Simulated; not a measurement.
Question: All-electron atom: Np35+ in [Kr] 4d10 4f12. All-electron calculation, Dirac Kohn-Sham, relativistic LDA (MacDonald-Vosko exchange, VWN5 correlation), spin-unpolarised, spherical densities, finite nucleus; open shells fill j = l - 1/2 first; Fermi nuclear charge, rms radius 5.7436 fm. Program: a radial shooting solver on a logarithmic mesh with Libxc functionals.

Spin-orbit splittings of the eigenvalues, e(l+1/2) - e(l-1/2), with zeta = 2 splitting/(2l+1) and mean radii in bohr:

| shell | occ. | splitting (eV) | zeta (eV) | <r> j=l-1/2 | <r> j=l+1/2 |
|---|---|---|---|---|---|
| 2p | 6 | 3979 | 2652 | 0.04515 | 0.05545 |
| 3p | 6 | ? | ? | 0.1361 | 0.1545 |
| 3d | 10 | 188.5 | 75.39 | 0.1329 | 0.1383 |
| 4p | 6 | 254.7 | 169.8 | 0.3075 | 0.3410 |
| 4d | 10 | 48.51 | 19.40 | 0.3337 | 0.3432 |
| 4f | 12 | 13.57 | 3.878 | 0.3224 | 0.3267 |

Estimate the 3p splitting.

Answer: 925.1 eV (zeta = 616.7 eV).

Timing: the run behind this needed 0.1 s of wall time on one thread (processor not recorded).
